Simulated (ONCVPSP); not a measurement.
Logarithmic derivatives: Cr (Z = 24), ONCV

Cr (Z = 24), optimised norm-conserving Vanderbilt (ONCV), made with ONCVPSP 4.0.1 (PBE, scalar-relativistic). Core [Ne], reference 3s2 3p6 3d5 4s1. Waves: 3s+4s: rc 1.30 bohr, ncon 3, nbas 7, qcut 7.4 1/bohr, 2 projectors; 3p: rc 1.15 bohr, ncon 4, nbas 7, qcut 13.8 1/bohr, 1 projector; 3d: rc 1.70 bohr, ncon 3, nbas 8, qcut 8.2 1/bohr, 2 projectors, debl 2.8 Ha. Local part: polynomial inside 1.05 bohr (lpopt 5, dvloc0 1 Ha). Core correction: none.

The phase is arctan(r·R′/R) of the radial function R(r), unwrapped; energies in Ha, scanned from -4 to 5 Ha. A pole is an energy at which the radial function vanishes at the test radius. The pseudo phase is shifted by a multiple of π to meet the all-electron one at the reference energy, and phase errors are pseudo minus all-electron; the curves can meet again beyond the range given. Levels narrower than the energy grid can be missing from the lists of poles.

```json
{"channel": "s", "radius (bohr)": "1.32", "reference energy (Ha)": "-0.15", "poles, all-electron": "-1.62", "poles, pseudo": "-1.62", "unbroken range about the reference energy with phases within 0.05 rad": "the whole range", "phase error 1 Ha above the reference energy (rad)": "-0.000"}
{"channel": "p", "radius (bohr)": "1.17", "reference energy (Ha)": "-1.67", "poles, all-electron": "0.54", "poles, pseudo": "0.55", "unbroken range about the reference energy with phases within 0.05 rad": "the whole range", "phase error 1 Ha above the reference energy (rad)": "+0.000"}
{"channel": "d", "radius (bohr)": "1.72", "reference energy (Ha)": "-0.11", "poles, all-electron": "0.43", "poles, pseudo": "0.43", "unbroken range about the reference energy with phases within 0.05 rad": "the whole range", "phase error 1 Ha above the reference energy (rad)": "+0.001"}
```

Phases in the d channel:

| E (Ha) | all-electron | pseudo |
| --- | --- | --- |
| -3.98 | 1.315 | 1.315 |
| -3.50 | 1.293 | 1.293 |
| -3.02 | 1.265 | 1.265 |
| -2.54 | 1.226 | 1.227 |
| -2.06 | 1.170 | 1.171 |
| -1.58 | 1.077 | 1.077 |
| -1.10 | 0.881 | 0.882 |
| -0.62 | 0.261 | 0.262 |
| -0.14 | -1.037 | -1.037 |
| 0.34 | -1.522 | -1.522 |
| 0.82 | -1.741 | -1.740 |
| 1.30 | -1.944 | -1.943 |
| 1.78 | -2.281 | -2.280 |
| 2.26 | -3.049 | -3.048 |
| 2.74 | -3.904 | -3.904 |
| 3.22 | -4.273 | -4.272 |
| 3.70 | -4.440 | -4.438 |
| 4.18 | -4.535 | -4.532 |
| 4.66 | -4.598 | -4.594 |

Run time: the ONCVPSP run behind this took 2.2 s of wall time on one thread (processor not recorded).
